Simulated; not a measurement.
Ra2+, 86 electrons, occupied as [Rn].

All-electron calculation, scalar-relativistic Kohn-Sham, OLYP, spin-polarised, spherical densities, point nucleus. Program: a radial shooting solver on a logarithmic mesh with Libxc functionals.

Energy parts (hartree):
| part | energy |
|---|---|
| total | -24982.0576 |
| kinetic | 28904.7638 |
| electron-nucleus | -62813.2943 |
| Hartree | 9371.0399 |
| exchange-correlation | -444.5671 |

Orbitals (lengths in bohr, moments of r in powers of bohr; r(max) is where P^2 peaks):
orbital,occ.,eigenvalue (hartree),r(max)
1s,2,-3830.994,0.008771
2s,2,-704.7606,0.05162
2p,6,-593.6697,0.04364
3s,2,-175.2371,0.1458
3p,6,-144.0422,0.1476
3d,10,-115.2212,0.1204
4s,2,-43.35973,0.3257
4p,6,-33.15399,0.3463
4d,10,-22.28910,0.3501
4f,14,-10.53599,0.3075
5s,2,-9.39394,0.6879
5p,6,-6.34384,0.7646
5d,10,-3.01546,0.8797
6s,2,-1.73999,1.516
6p,6,-1.05288,1.824
7s,0,-0.47469,3.770
6d,0,-0.43065,2.666
5f,0,-0.30601,1.427

The highest occupied level is 6p at -28.650 eV. Summed over all electrons, <r^2> = 57.49 bohr^2, which gives a Langevin (diamagnetic) susceptibility term of -45.5 x 10^-6 cm^3/mol. For comparison, the ionisation energy in NIST's Atomic Spectra Database is 31 eV (theoretical). In exact Kohn-Sham theory the highest level is minus the ionisation energy, but local and semilocal functionals leave it too shallow, through self-interaction and a potential that decays too fast; potentials with the right tail come closer.

Beside tabulated values, note that scalar-relativistic runs lack spin-orbit coupling.

Time and hardware: the calculation behind this took 0.39 s of wall time on one thread (processor not recorded).
